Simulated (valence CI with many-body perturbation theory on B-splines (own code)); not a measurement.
**Ts34+: E2, M1 decay**

Method: configuration interaction combined with many-body perturbation theory (CI+MBPT): five valence electrons over a frozen Dirac-Fock core [Xe] 4f14 5d10, radial functions for each j: 7 s, 7 p, 7 d, 7 f, 4 g, 2 h, with the one-electron correlation potential Σ1, the two-electron term Σ2, the three-electron term Σ3, Breit, model QED; selected CI, second order for the rest, scaled by the run's own slope (own B-spline code, finite nucleus).

No measured spectrum was set against this ion. As an estimate, large intervals hold to a few tenths of a per cent, small ones and those within an open d or f shell to about a per cent. Among the levels kept, up to 890 cm⁻¹ of a level comes from second order outside the variational space, and about a tenth of that is noise between levels of different J, which matters for small intervals. The start configuration was taken from a lighter ion of the sequence.

Lines 51 to 100 of 120 in falling wavelength, among levels below 346520 cm⁻¹, chosen from the decays that carry over 1 % of a level's rate. Wavelengths and rates use the calculated energies. Electric multipoles are in the length gauge, E1 and E2 with the static RPA response of the core. Weak lines are less certain than strong ones. Lines between different terms over intervals too small for the method are left out, as are lines whose strength nearly cancels.

Levels are named by their leading jj configuration (3d3/2^4 stands for four electrons in 3d with j = 3/2), which in mixed levels can hold well under half, so a name can repeat and another be missing. Letters in brackets count levels of one name in rising energy.

```
λ vac (Å)                         Upper                       Lower  Type   A (s⁻¹)  Branch %
     1439   (5f5/2^3 5f7/2^2) J=9/2 [d]  (5f5/2^4 5f7/2) J=11/2 [b]    M1  8.63e+02       3.4
     1413  (5f5/2^3 5f7/2^2) J=11/2 [a]  (5f5/2^4 5f7/2) J=11/2 [a]    M1  5.73e+03      34.9
     1405  (5f5/2^3 5f7/2^2) J=13/2 [a]      (5f5/2^4 5f7/2) J=13/2    M1  8.42e+03      62.0
     1383  (5f5/2^3 5f7/2 6s) J=3/2 [a]          (5f5/2^4 6s) J=3/2    M1  4.64e+03       1.9
     1356   (5f5/2^3 5f7/2^2) J=5/2 [b]   (5f5/2^4 5f7/2) J=7/2 [b]    M1  2.57e+03      10.5
     1340  (5f5/2^3 5f7/2^2) J=13/2 [a]  (5f5/2^4 5f7/2) J=11/2 [a]    M1  4.89e+03      36.0
     1326     (5f5/2^4 5f7/2) J=7/2 [a]             (5f5/2^5) J=5/2    M1  1.68e+04     100.0
     1316  (5f5/2^3 5f7/2^2) J=11/2 [b]   (5f5/2^4 5f7/2) J=9/2 [b]    M1  9.09e+02      13.7
     1310   (5f5/2^3 5f7/2^2) J=7/2 [b]   (5f5/2^4 5f7/2) J=7/2 [b]    M1  1.99e+03      14.1
     1301  (5f5/2^3 5f7/2^2) J=11/2 [a]   (5f5/2^4 5f7/2) J=9/2 [a]    M1  1.01e+04      61.8
     1289  (5f5/2^3 5f7/2^2) J=15/2 [a]      (5f5/2^4 5f7/2) J=15/2    M1  1.31e+04      88.3
     1284   (5f5/2^3 5f7/2^2) J=9/2 [b]   (5f5/2^4 5f7/2) J=7/2 [b]    M1  4.24e+03      25.2
     1239     (5f5/2^4 5f7/2) J=7/2 [c]   (5f5/2^4 5f7/2) J=9/2 [a]    M1  4.69e+02      19.9
     1236     (5f5/2^4 5f7/2) J=5/2 [a]             (5f5/2^5) J=5/2    M1  1.44e+04     100.0
     1236  (5f5/2^3 5f7/2^2) J=11/2 [c]   (5f5/2^4 5f7/2) J=9/2 [b]    M1  3.21e+03      25.1
     1204   (5f5/2^3 5f7/2^2) J=3/2 [a]       (5f5/2^4 5f7/2) J=1/2    M1  1.33e+04      56.0
     1202   (5f5/2^3 5f7/2^2) J=9/2 [c]   (5f5/2^4 5f7/2) J=7/2 [b]    M1  4.99e+03      43.7
     1188  (5f5/2^3 5f7/2 6s) J=9/2 [a]          (5f5/2^4 6s) J=7/2    M1  1.47e+04      31.3
     1184     (5f5/2^4 5f7/2) J=3/2 [a]             (5f5/2^5) J=5/2    M1  8.69e+03     100.0
     1172   (5f5/2^3 5f7/2^2) J=5/2 [a]   (5f5/2^4 5f7/2) J=3/2 [a]    M1  9.59e+03      26.4
     1171   (5f5/2^3 5f7/2^2) J=1/2 [a]       (5f5/2^4 5f7/2) J=1/2    M1  3.59e+03      14.9
     1167  (5f5/2^3 5f7/2^2) J=17/2 [a]      (5f5/2^4 5f7/2) J=15/2    M1  1.14e+04     100.0
     1145  (5f5/2^3 5f7/2^2) J=15/2 [b]      (5f5/2^4 5f7/2) J=13/2    M1  7.76e+03      99.2
     1125   (5f5/2^3 5f7/2^2) J=5/2 [a]   (5f5/2^4 5f7/2) J=5/2 [a]    M1  1.46e+04      40.2
     1109   (5f5/2^3 5f7/2^2) J=7/2 [b]   (5f5/2^4 5f7/2) J=9/2 [a]    M1  9.08e+03      64.4
     1099   (5f5/2^3 5f7/2^2) J=9/2 [c]  (5f5/2^4 5f7/2) J=11/2 [a]    M1  1.97e+03      17.3
     1099  (5f5/2^3 5f7/2^2) J=11/2 [b]      (5f5/2^4 5f7/2) J=13/2    M1  8.72e+02      13.2
     1099   (5f5/2^3 5f7/2^2) J=9/2 [a]   (5f5/2^4 5f7/2) J=7/2 [a]    M1  2.98e+04      90.7
     1097   (5f5/2^3 5f7/2^2) J=3/2 [a]   (5f5/2^4 5f7/2) J=3/2 [a]    M1  7.80e+03      32.8
     1090   (5f5/2^3 5f7/2^2) J=9/2 [b]   (5f5/2^4 5f7/2) J=9/2 [a]    M1  3.31e+03      19.7
     1085  (5f5/2^3 5f7/2^2) J=13/2 [b]      (5f5/2^4 5f7/2) J=13/2    M1  1.50e+03      18.6
     1080         (5f5/2^4 5f7/2) J=1/2             (5f5/2^5) J=5/2    E2  5.46e+00      17.5
     1078   (5f5/2^3 5f7/2^2) J=9/2 [d]   (5f5/2^4 5f7/2) J=7/2 [b]    M1  1.14e+03       4.4
     1073  (5f5/2^3 5f7/2^2) J=17/2 [b]      (5f5/2^4 5f7/2) J=13/2    E2  2.57e-01       4.0
     1070   (5f5/2^3 5f7/2^2) J=1/2 [a]   (5f5/2^4 5f7/2) J=3/2 [a]    M1  2.01e+04      83.2
     1063   (5f5/2^3 5f7/2^2) J=5/2 [c]   (5f5/2^4 5f7/2) J=7/2 [b]    M1  1.85e+03       9.6
     1060   (5f5/2^3 5f7/2^2) J=5/2 [a]   (5f5/2^4 5f7/2) J=7/2 [a]    M1  1.14e+04      31.3
     1058  (5f5/2^3 5f7/2^2) J=11/2 [b]  (5f5/2^4 5f7/2) J=11/2 [a]    M1  3.17e+03      47.9
     1058  (5f5/2^3 5f7/2^2) J=13/2 [c]      (5f5/2^4 5f7/2) J=13/2    M1  2.45e+02       4.2
     1057  (5f5/2^3 5f7/2 6s) J=7/2 [a]          (5f5/2^4 6s) J=7/2    M1  1.19e+04      16.3
     1055   (5f5/2^3 5f7/2^2) J=3/2 [a]   (5f5/2^4 5f7/2) J=5/2 [a]    M1  1.85e+03       7.8
     1049   (5f5/2^3 5f7/2^2) J=7/2 [a]   (5f5/2^4 5f7/2) J=5/2 [a]    M1  1.73e+04      65.6
     1046  (5f5/2^3 5f7/2^2) J=13/2 [b]  (5f5/2^4 5f7/2) J=11/2 [a]    M1  9.17e+02      11.4
     1031   (5f5/2^3 5f7/2^2) J=9/2 [c]   (5f5/2^4 5f7/2) J=9/2 [a]    M1  8.86e+02       7.8
     1020  (5f5/2^3 5f7/2^2) J=13/2 [c]  (5f5/2^4 5f7/2) J=11/2 [a]    M1  4.26e+03      72.0
     1006  (5f5/2^3 5f7/2^2) J=11/2 [c]  (5f5/2^4 5f7/2) J=11/2 [a]    M1  1.38e+03      10.7
    994.9   (5f5/2^3 5f7/2^2) J=9/2 [d]  (5f5/2^4 5f7/2) J=11/2 [a]    M1  6.40e+03      25.0
    994.5  (5f5/2^3 5f7/2^2) J=11/2 [b]   (5f5/2^4 5f7/2) J=9/2 [a]    M1  7.69e+02      11.6
    993.8      (5f5/2^3 5f7/2^2) J=19/2      (5f5/2^4 5f7/2) J=15/2    E2  1.19e+00       2.5
    992.0   (5f5/2^3 5f7/2^2) J=7/2 [a]   (5f5/2^4 5f7/2) J=7/2 [a]    M1  5.85e+03      22.2
```

Timing: the run behind this took 22 min of wall time on one thread of Intel Xeon at 2.3 GHz. The host was shared with other jobs.
